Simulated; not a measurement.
`[SiH3]C[AsH][SiH3]` and `[SiH3]C[AsH2]` differ in one atom or group.

PBE0-D4/def2-TZVP geometries, multiplicity 1. Each molecule was computed in one conformer, which needn't be the lowest.

Scalar relativity is left out up to krypton.

```json
{"property": "HOMO–LUMO gap (ωB97M-V/def2-TZVPP) / eV", "`[SiH3]C[AsH][SiH3]`": "10.69"}
{"property": "HOMO–LUMO gap (B3LYP/def2-TZVPP) / eV", "`[SiH3]C[AsH][SiH3]`": "6.55"}
{"property": "HOMO–LUMO gap (PBE/def2-TZVPP) / eV", "`[SiH3]C[AsH][SiH3]`": "5.10"}
{"property": "HOMO energy (B3LYP/def2-TZVPP) / eV", "`[SiH3]C[AsH][SiH3]`": "-6.97"}
{"property": "HOMO energy (PBE0/def2-TZVPP) / eV", "`[SiH3]C[AsH][SiH3]`": "-7.17"}
{"property": "HOMO energy (PBE/def2-TZVPP) / eV", "`[SiH3]C[AsH][SiH3]`": "-6.14"}
```

Q: Give the same properties after the change, and the shifts. (Estimate.)

A: the program gave:
| property | `[SiH3]C[AsH2]` | shift |
| --- | --- | --- |
| HOMO–LUMO gap (ωB97M-V/def2-TZVPP) / eV | 10.96 | 0.27 |
| HOMO–LUMO gap (B3LYP/def2-TZVPP) / eV | 6.78 | 0.23 |
| HOMO–LUMO gap (PBE/def2-TZVPP) / eV | 5.31 | 0.21 |
| HOMO energy (B3LYP/def2-TZVPP) / eV | -7.02 | -0.05 |
| HOMO energy (PBE0/def2-TZVPP) / eV | -7.20 | -0.03 |
| HOMO energy (PBE/def2-TZVPP) / eV | -6.13 | 0.01 |

B3LYP here is the variant with VWN-RPA as its local correlation; programs differ in this.

Positive LUMOs are unbound, so they and the gaps depend on the basis.

Wall-clock times of runs on species here (10 to 13 atoms): PBE0-D4/def2-TZVPP single point (2 runs), 5.5 to 6 s each on 2 to 4 threads; B97M-V/def2-TZVPP single point, 16 s on 2 threads; PBE0-D4/def2-TZVP relaxation (2 runs), 27 to 89 s each on 2 to 4 threads; PBE0-D4/def2-TZVP vibrational analysis, 3.5 min on 2 threads. The processor was Arm Neoverse V1. The hosts were shared with other jobs. The program was a development build.
